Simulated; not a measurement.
Exchange energies: the exact (Fock) value of the Kohn-Sham orbitals and density-functional approximations, as 100 (|E| - |E exact|)/|E exact|, negative where the magnitude is too small. Species: Lr2+ [Rn] 5f14 7s1; Ru3+ [Kr] 4d5; Mg [Ne] 3s2; Mo [Kr] 4d5 5s1. Calculated with a radial shooting solver on a logarithmic mesh with Libxc functionals: non-relativistic Kohn-Sham, PBE, spin-polarised, spherical densities, point nucleus. Every spin shell is full or empty, so the densities are truly spherical. Functionals are evaluated on that one density, not self-consistently.

functional,Lr2+,Ru3+,Mg,Mo
exact (hartree),-519.490,-128.350,-15.9554,-119.804
LDA,-3.36,-5.18,-8.53,-5.17
PBEsol,-1.59,-2.41,-3.58,-2.37
revPBE,-0.23,-0.31,+0.13,-0.23
RPBE,-0.21,-0.25,+0.31,-0.17
PW91,+0.06,-0.05,+0.04,+0.04
AM05,-3.20,-4.79,-7.33,-4.79
SOGGA,-1.60,-2.43,-3.63,-2.39
G96,+0.51,+0.30,+0.18,+0.37
EV93,-0.54,-0.22,+1.93,-0.14
revTPSS,-0.86,-0.92,-0.16,-0.84
r2SCAN,-0.22,-0.09,+0.15,-0.03
MS2,-0.65,-0.56,+0.36,-0.48
Tao-Mo,-0.80,-0.80,+0.19,-0.71
TASK,-1.62,-2.31,-2.91,-2.31
MVS,+0.05,+0.04,-0.10,+0.07

Run times: 4 timed runs behind this took 0.33 to 0.82 s of wall time each, on one thread (processor not recorded).
